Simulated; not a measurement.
Geometry optimisation of C12H10O4Zr⁻, that is ZrCp2(ox) with one electron more.

```yaml
crystal:
  periodic: [false, false, false]
  atoms:
    - {symbol: Zr, position_ang: [0.050188, 0.001970, -0.002282]}
    - {symbol: C, position_ang: [-1.953485, 0.192317, 1.546033]}
    - {symbol: C, position_ang: [-1.025974, 1.195306, 1.952237]}
    - {symbol: C, position_ang: [0.129965, 0.539009, 2.480567]}
    - {symbol: C, position_ang: [-0.077073, -0.862319, 2.385534]}
    - {symbol: C, position_ang: [-1.359351, -1.082691, 1.792312]}
    - {symbol: H, position_ang: [-2.947022, 0.368316, 1.116002]}
    - {symbol: H, position_ang: [-1.173557, 2.281538, 1.884664]}
    - {symbol: H, position_ang: [1.032665, 1.035220, 2.857535]}
    - {symbol: H, position_ang: [0.639862, -1.640750, 2.674286]}
    - {symbol: H, position_ang: [-1.816613, -2.060512, 1.590277]}
    - {symbol: C, position_ang: [-1.798863, -0.628109, -1.614263]}
    - {symbol: C, position_ang: [-0.599324, -1.179647, -2.150102]}
    - {symbol: C, position_ang: [0.253563, -0.100449, -2.528500]}
    - {symbol: C, position_ang: [-0.419667, 1.118766, -2.232858]}
    - {symbol: C, position_ang: [-1.685976, 0.797864, -1.660003]}
    - {symbol: H, position_ang: [-2.660393, -1.196534, -1.241554]}
    - {symbol: H, position_ang: [-0.357421, -2.247133, -2.234832]}
    - {symbol: H, position_ang: [1.264695, -0.194660, -2.944024]}
    - {symbol: H, position_ang: [-0.015038, 2.127624, -2.384584]}
    - {symbol: H, position_ang: [-2.446904, 1.518362, -1.333476]}
    - {symbol: O, position_ang: [1.652018, 1.274333, 0.005919]}
    - {symbol: C, position_ang: [2.908078, 0.794587, 0.004164]}
    - {symbol: O, position_ang: [3.922012, 1.448758, -0.004354]}
    - {symbol: C, position_ang: [2.908354, -0.788996, 0.013153]}
    - {symbol: O, position_ang: [3.922346, -1.442672, 0.039283]}
    - {symbol: O, position_ang: [1.652903, -1.269518, -0.011156]}
basis:
  gaussian: {orbitals: def2-SVP}
total_charge: -1
magnetization: {spin_polarized: true, initial_magnetization: 1}
hamiltonian: {xc: pbe, dispersion: d4}
scf: {lower_state_search: "off"}
output: {orbitals: {seedname: orbitals}}
relax: {f_tol: 0.03, max_steps: 70}
```

```sh
$ dft run in.yaml --threads 2 --pin off --events-out ev --progress --plain --max-ram 22528MiB --backend cuda --devices 0, --max-vram 18GiB
```

It prints (some lines left out):

```
Functional definition: PBE
mean field -22042.47800861 eV, -810.0461258884 hartree, gradient 6.1e-6 eV, S^2 0.751825; 0 other end points of the search recorded, 0 dependent functions left out
relax step   1: F+E_penalty+E_count = -22043.50897658 eV  Δ(F+E_penalty+E_count) = +0.000e0 eV  max|allowed force component| = 2.126e0 eV/Å  Δτ_max = 0.0000 Å  (27 SCF iters, accepted)
mean field -22042.68563188 eV, -810.0537559027 hartree, gradient 2.9e-6 eV, S^2 0.751999; 0 other end points of the search recorded, 0 dependent functions left out
relax step   2: F+E_penalty+E_count = -22043.70034072 eV  Δ(F+E_penalty+E_count) = -1.914e-1 eV  max|allowed force component| = 9.202e-1 eV/Å  Δτ_max = 0.1386 Å  (27 SCF iters, accepted)
mean field -22042.71483143 eV, -810.0548289664 hartree, gradient 1.1e-6 eV, S^2 0.751980; 0 other end points of the search recorded, 0 dependent functions left out
relax step   3: F+E_penalty+E_count = -22043.73293131 eV  Δ(F+E_penalty+E_count) = -3.259e-2 eV  max|allowed force component| = 2.018e-1 eV/Å  Δτ_max = 0.0589 Å  (27 SCF iters, accepted)
mean field -22042.71793469 eV, -810.0549430090 hartree, gradient 2.0e-6 eV, S^2 0.751968; 0 other end points of the search recorded, 0 dependent functions left out
relax step   4: F+E_penalty+E_count = -22043.73918555 eV  Δ(F+E_penalty+E_count) = -6.254e-3 eV  max|allowed force component| = 6.247e-2 eV/Å  Δτ_max = 0.0371 Å  (23 SCF iters, accepted)
mean field -22042.72013661 eV, -810.0550239281 hartree, gradient 3.0e-6 eV, S^2 0.751971; 0 other end points of the search recorded, 0 dependent functions left out
relax step   5: F+E_penalty+E_count = -22043.74134114 eV  Δ(F+E_penalty+E_count) = -2.156e-3 eV  max|allowed force component| = 4.749e-2 eV/Å  Δτ_max = 0.0288 Å  (22 SCF iters, accepted)
mean field -22042.72471532 eV, -810.0551921925 hartree, gradient 1.0e-6 eV, S^2 0.751976; 0 other end points of the search recorded, 0 dependent functions left out
relax step   6: F+E_penalty+E_count = -22043.74557124 eV  Δ(F+E_penalty+E_count) = -4.230e-3 eV  max|allowed force component| = 6.065e-2 eV/Å  Δτ_max = 0.1011 Å  (26 SCF iters, accepted)
mean field -22042.72739455 eV, -810.0552906523 hartree, gradient 9.8e-7 eV, S^2 0.751977; 0 other end points of the search recorded, 0 dependent functions left out
relax step   7: F+E_penalty+E_count = -22043.74777886 eV  Δ(F+E_penalty+E_count) = -2.208e-3 eV  max|allowed force component| = 7.472e-2 eV/Å  Δτ_max = 0.0997 Å  (26 SCF iters, accepted)
mean field -22042.72974206 eV, -810.0553769218 hartree, gradient 2.4e-6 eV, S^2 0.751971; 0 other end points of the search recorded, 0 dependent functions left out
relax step   8: F+E_penalty+E_count = -22043.75026361 eV  Δ(F+E_penalty+E_count) = -2.485e-3 eV  max|allowed force component| = 6.249e-2 eV/Å  Δτ_max = 0.0401 Å  (23 SCF iters, accepted)
mean field -22042.73483679 eV, -810.0555641497 hartree, gradient 2.1e-6 eV, S^2 0.751954; 0 other end points of the search recorded, 0 dependent functions left out
relax step   9: F+E_penalty+E_count = -22043.75563143 eV  Δ(F+E_penalty+E_count) = -5.368e-3 eV  max|allowed force component| = 1.037e-1 eV/Å  Δτ_max = 0.1403 Å  (27 SCF iters, accepted)
mean field -22042.73831501 eV, -810.0556919718 hartree, gradient 1.5e-6 eV, S^2 0.751953; 0 other end points of the search recorded, 0 dependent functions left out
relax step  10: F+E_penalty+E_count = -22043.75894398 eV  Δ(F+E_penalty+E_count) = -3.313e-3 eV  max|allowed force component| = 1.751e-1 eV/Å  Δτ_max = 0.1231 Å  (27 SCF iters, accepted)
mean field -22042.74278094 eV, -810.0558560919 hartree, gradient 1.6e-6 eV, S^2 0.751952; 0 other end points of the search recorded, 0 dependent functions left out
relax step  11: F+E_penalty+E_count = -22043.76359175 eV  Δ(F+E_penalty+E_count) = -4.648e-3 eV  max|allowed force component| = 1.813e-1 eV/Å  Δτ_max = 0.0744 Å  (27 SCF iters, accepted)
mean field -22042.75006349 eV, -810.0561237205 hartree, gradient 1.8e-6 eV, S^2 0.751965; 0 other end points of the search recorded, 0 dependent functions left out
relax step  12: F+E_penalty+E_count = -22043.77056406 eV  Δ(F+E_penalty+E_count) = -6.972e-3 eV  max|allowed force component| = 1.603e-1 eV/Å  Δτ_max = 0.1288 Å  (27 SCF iters, accepted)
mean field -22042.75505554 eV, -810.0563071750 hartree, gradient 1.3e-6 eV, S^2 0.751957; 0 other end points of the search recorded, 0 dependent functions left out
relax step  13: F+E_penalty+E_count = -22043.77615118 eV  Δ(F+E_penalty+E_count) = -5.587e-3 eV  max|allowed force component| = 1.613e-1 eV/Å  Δτ_max = 0.1120 Å  (27 SCF iters, accepted)
mean field -22042.75772887 eV, -810.0564054183 hartree, gradient 1.3e-6 eV, S^2 0.751958; 0 other end points of the search recorded, 0 dependent functions left out
relax step  14: F+E_penalty+E_count = -22043.77848244 eV  Δ(F+E_penalty+E_count) = -2.331e-3 eV  max|allowed force component| = 2.022e-1 eV/Å  Δτ_max = 0.1100 Å  (27 SCF iters, accepted)
mean field -22042.76191519 eV, -810.0565592625 hartree, gradient 1.8e-6 eV, S^2 0.751961; 0 other end points of the search recorded, 0 dependent functions left out
relax step  15: F+E_penalty+E_count = -22043.78257723 eV  Δ(F+E_penalty+E_count) = -4.095e-3 eV  max|allowed force component| = 8.929e-2 eV/Å  Δτ_max = 0.0230 Å  (24 SCF iters, accepted)
mean field -22042.76270339 eV, -810.0565882282 hartree, gradient 1.7e-6 eV, S^2 0.751960; 0 other end points of the search recorded, 0 dependent functions left out
relax step  16: F+E_penalty+E_count = -22043.78390928 eV  Δ(F+E_penalty+E_count) = -1.332e-3 eV  max|allowed force component| = 2.895e-2 eV/Å  Δτ_max = 0.0192 Å  (24 SCF iters, accepted)
Total energy: -22043.78401333 eV, -810.0941206764 hartree
Atom 0 at    -0.022092    -0.001599     0.002486 Å, force     0.004927    -0.001895     0.008572 eV/Å
Atom 1 at    -1.961305    -0.216876     1.527263 Å, force    -0.000846    -0.007107     0.002828 eV/Å
Atom 2 at    -1.245113     0.953510     1.957755 Å, force    -0.000368     0.003391     0.003913 eV/Å
Atom 3 at     0.002694     0.507472     2.500401 Å, force    -0.002775    -0.004372    -0.006271 eV/Å
Atom 4 at     0.063414    -0.905616     2.395271 Å, force    -0.002754     0.008866    -0.000298 eV/Å
Atom 5 at    -1.142201    -1.370689     1.784991 Å, force    -0.001426     0.006482    -0.007868 eV/Å
Atom 6 at    -2.978738    -0.230167     1.120700 Å, force    -0.000361    -0.003100     0.003247 eV/Å
Atom 7 at    -1.607536     1.988489     1.934872 Å, force    -0.000241     0.000097    -0.001572 eV/Å
Atom 8 at     0.812178     1.156378     2.856194 Å, force     0.003234     0.003347     0.003046 eV/Å
Atom 9 at     0.929023    -1.527732     2.653581 Å, force     0.003887    -0.002109     0.002507 eV/Å
Atom 10 at    -1.409093    -2.417486     1.594499 Å, force    -0.000035    -0.002726     0.000113 eV/Å
Atom 11 at    -1.944897    -0.127890    -1.553212 Å, force    -0.023078    -0.008054     0.008643 eV/Å
Atom 12 at    -1.025029    -1.151341    -1.971192 Å, force     0.006746    -0.013657    -0.007967 eV/Å
Atom 13 at     0.132652    -0.488274    -2.492959 Å, force     0.006671    -0.019697    -0.011096 eV/Å
Atom 14 at    -0.061731     0.912588    -2.388168 Å, force     0.024727     0.010576    -0.009408 eV/Å
Atom 15 at    -1.340352     1.153448    -1.798270 Å, force    -0.010418     0.028946     0.021577 eV/Å
Atom 16 at    -2.954529    -0.296428    -1.160562 Å, force     0.016914     0.004403    -0.014860 eV/Å
Atom 17 at    -1.197821    -2.234904    -1.955549 Å, force     0.001759     0.019051     0.004023 eV/Å
Atom 18 at     1.050651    -0.981764    -2.837173 Å, force    -0.020121     0.009116     0.007678 eV/Å
Atom 19 at     0.683605     1.679978    -2.633557 Å, force    -0.013711    -0.012778     0.005224 eV/Å
Atom 20 at    -1.791459     2.136028    -1.608746 Å, force     0.007990    -0.018142    -0.009049 eV/Å
Atom 21 at     1.568565     1.435616     0.090899 Å, force     0.018280    -0.001430    -0.007892 eV/Å
Atom 22 at     2.825585     1.032400     0.052676 Å, force    -0.009619     0.008963     0.023245 eV/Å
Atom 23 at     3.809045     1.761296     0.080257 Å, force    -0.013271    -0.012157    -0.005421 eV/Å
Atom 24 at     2.960224    -0.534755    -0.029923 Å, force    -0.009562    -0.003165    -0.021419 eV/Å
Atom 25 at     4.053615    -1.084518    -0.064434 Å, force    -0.005398     0.003554     0.006297 eV/Å
Atom 26 at     1.790631    -1.147185    -0.058119 Å, force     0.018850     0.003597     0.002207 eV/Å
Dipole moment:    -1.701880    -0.145207    -0.004883 e Å
Checks for a lower state left out: stability, starts, cluster_reference, orbital_swaps, neighbouring_geometries, increment
```

Run time 51 s (2 threads of AMD EPYC 7R13 on a shared host and a share (18 GiB) of an NVIDIA H100 80GB HBM3), peak host memory 1 GiB.

In the def2 sets Zr takes a core potential; there is no spin–orbit coupling. The highest occupied level of the relaxed charge -1 doublet lies above zero (up to 0.80 eV). By energy differences its removal costs 1.47 eV (each at its own geometry, to the charge 0 singlet, at PBE0-D4/def2-TZVP). The relaxation made no stability test and no search for a lower SCF solution. No other spin state of charge -1 was run.
